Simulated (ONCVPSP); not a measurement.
# Pseudopotential generation for Ba (Z = 56): ONCV, PBE, scalar-relativistic.

- Element: barium
- Generator: ONCVPSP 4.0.1
- Type: optimised norm-conserving Vanderbilt (ONCV)
- Functional: PBE
- Relativity: scalar-relativistic
- Frozen core: [Kr] 4d10
- Valence charge: 10
- Reference configuration: 5s2 5p6 6s2
- Partial waves: 5s+6s: rc 3.20 bohr, ncon 5, nbas 9, qcut 4.1 1/bohr, 2 projectors; 5p: rc 3.05 bohr, ncon 4, nbas 8, qcut 3.9 1/bohr, 1 projector; d scattering state at 0.09 Ha: rc 2.90 bohr, ncon 4, nbas 8, qcut 3.3 1/bohr, 1 projector; f scattering state at 0.04 Ha: rc 2.50 bohr, ncon 3, nbas 6, qcut 4.6 1/bohr, 2 projectors, debl 2.4 Ha
- Local potential: polynomial inside 2.40 bohr (lpopt 5, dvloc0 0 Ha)
- Core correction: Teter function fitted to the true core (icmod 2), fcfact 0.6

In the d channel the program set the typed energies aside and used 0.050 Ha.

All-electron outer shells of the reference configuration (PBE, scalar-relativistic, ld1.x):

```
shell  level (eV)  outermost node (bohr)  outermost maximum (bohr)
   5s      -33.67                   0.80                      1.47
   5p      -18.74                   0.86                      1.67
   6s       -3.23                   1.97                      4.16
```

(1) Estimate the cutoffs (Ha) at which the residual kinetic energy of the hardest occupied pseudo-wave falls to 1 and 0.1 mHa per electron.

(2) What does a ghost test show?

(3) Tests: 5s2 5p6 6s1; 5s2 5p6 6s0; 5s2 5p6 6s1.5; 5s2 5p6 6s1 6p1. Which has the largest error in its energy relative to the reference configuration, and how large is it?

Answers

(1) 5.0 Ha and 6.6 Ha. The cutoffs count occupied waves only; projector 2 of the f channel, the hardest unoccupied one, needs 59 Ha at the loose tolerance.

(2) No bound ghost flagged; GHOST(+) flagged for f at 1.79 eV.

(3) 5s2 5p6 6s1 6p1, with +33 meV (all-electron minus pseudo) on +2.03 eV.

The ONCVPSP run behind this took 6.2 s of wall time on one thread (processor not recorded).
